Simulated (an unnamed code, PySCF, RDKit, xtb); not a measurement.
Pair of molecules: PH3 (SMILES P) (first 4 atoms) with HI (SMILES I); geometry from B3LYP-D3(BJ)/def2-TZVP, rigid monomers moved along the line of their centres of mass till P1···H6 is 4.65 Å.
(charge 0, multiplicity 1):
```xyz
6

P     -0.4959    -0.5533     0.4139
H     -1.8481    -0.6696     0.0101
H     -0.1615     0.3996    -0.5789
H     -0.0545    -1.6663    -0.3421
I      1.0644     0.2301     6.4419
H      0.6636     0.0258     4.8745
```

Counterpoise-corrected where a basis set is named; no monomer relaxation. Rows marked so take none. RDKit's UFF carries no charges.

Cores are frozen in the correlated methods. Filled d and f shells under p-block atoms count as core. Rows in STO-3G carry no dispersion term and start afresh at each structure; the Pople sets are all-electron and without relativity.

Programs: unnamed code; PySCF for STO-3G rows, the dispersion terms; RDKit for the force fields; xtb for the GFN methods.  In def2 rows elements past Kr take small-core potentials, without spin–orbit coupling.

```json
[
 {"level": "UFF", "interaction energy (meV)": "-5.1"},
 {"level": "GFN1-xTB", "interaction energy (meV)": "-6.9"},
 {"level": "HF/STO-3G (no counterpoise)", "interaction energy (meV)": "-10.1"},
 {"level": "HF/def2-SVPD", "interaction energy (meV)": "-17.1"},
 {"level": "PBE-D3(BJ)/def2-TZVPPD", "interaction energy (meV)": "___"},
 {"level": "wB97M-V/def2-TZVPPD", "interaction energy (meV)": "-18.2"},
 {"level": "MP2/def2-QZVPPD", "interaction energy (meV)": "___"},
 {"level": "SCS-MP2/def2-QZVPPD", "interaction energy (meV)": "-18.5"},
 {"level": "CCSD/def2-TZVPPD", "interaction energy (meV)": "-17.5"}
]
```

Complete the blanks.


- PBE-D3(BJ)/def2-TZVPPD, interaction energy (meV): -21.3
- MP2/def2-QZVPPD, interaction energy (meV): -20.6
